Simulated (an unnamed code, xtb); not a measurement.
PBE against B3LYP (VWN5) for bis(trimethylsilyl) selenide, multiplicity 1. Each level is taken at its own relaxed geometries (xtb for GFN2-xTB; the unnamed code for the rest; where no basis is named, def2-SVP; DFT functionals carry a dispersion term only where D3 is named).

The structure compared is the lowest at B3LYP (VWN5) among those that both levels reach and that pass the checks made (modes over 15 cm⁻¹, clear bonding, no singlet with degenerate open orbitals and, where defined, T1 under 0.022 for singlets or 0.03 for open shells and <S²> within 0.1 of the pure value). Its geometry at PBE:

```xyz
27

C     -0.4916    -1.3737     2.3743
Si     0.7022    -1.4581     0.9057
C     -0.1517    -2.2734    -0.5774
C      2.2340    -2.4589     1.3914
Se     1.5439     0.6484     0.4022
Si    -0.1785     1.6780    -0.7692
C     -0.2319     1.0698    -2.5626
C      0.2800     3.5145    -0.7369
C     -1.8685     1.4253     0.0514
H     -1.3935    -0.7754     2.1367
H      0.0027    -0.9087     3.2510
H     -0.8215    -2.3947     2.6628
H     -0.4344    -3.3158    -0.3175
H      0.5221    -2.3069    -1.4569
H     -1.0776    -1.7388    -0.8710
H      2.7670    -1.9874     2.2419
H      1.9398    -3.4849     1.6984
H      2.9446    -2.5404     0.5446
H     -1.0007     1.6294    -3.1373
H     -0.4756    -0.0095    -2.6233
H      0.7494     1.2242    -3.0550
H      1.2781     3.6859    -1.1887
H     -0.4629     4.1050    -1.3139
H      0.3023     3.9039     0.3008
H     -2.1930     0.3657     0.0195
H     -1.8499     1.7497     1.1111
H     -2.6351     2.0270    -0.4819
```
Charge 0, spin multiplicity 1.

```
quantity                               GFN2-xTB     PBE  B3LYP (VWN5)
-------------------------------------  --------  ------  ------------
mean C–H bond (Å)                         1.085   1.109             ?
mean C–Si bond (Å)                        1.907   1.894             ?
mean Si–Se bond (Å)                       2.331   2.324             ?
highest mode (cm⁻¹)                        3050    3085             ?
harmonic zero-point energy (kcal/mol)    139.67  136.42             ?
```

Estimate the withheld B3LYP (VWN5) values from the levels shown.


- mean C–H bond (Å), B3LYP (VWN5): 1.103
- mean C–Si bond (Å), B3LYP (VWN5): 1.890
- mean Si–Se bond (Å), B3LYP (VWN5): 2.325
- highest mode (cm⁻¹), B3LYP (VWN5): 3129
- harmonic zero-point energy (kcal/mol), B3LYP (VWN5): 139.72

PBE − B3LYP (VWN5): mean C–H bond (Å) +0.007; mean C–Si bond (Å) +0.004; mean Si–Se bond (Å) -0.001; highest mode (cm⁻¹) -44; harmonic zero-point energy (kcal/mol) -3.30.

The ab initio and DFT runs are restricted. B3LYP (VWN5) started from a stationary point reached with GFN2-xTB; PBE started from a stationary point reached with GFN2-xTB. Only some starts were tried; other isomers or loose complexes may lie lower. Modes are matched by rank, not by symmetry. 

B3LYP (VWN5) is itself an approximate functional, so these are differences between two approximations. Differences are taken before rounding.
Bonds are judged by distance (1.2 times the sum of covalent radii, 1.32 for bridging hydrogen, 1.5 where pieces are held stiffly; atoms across a flat four-ring of two O, N, S or halogen bridges, and doubly bridged s-block atoms, are not joined).
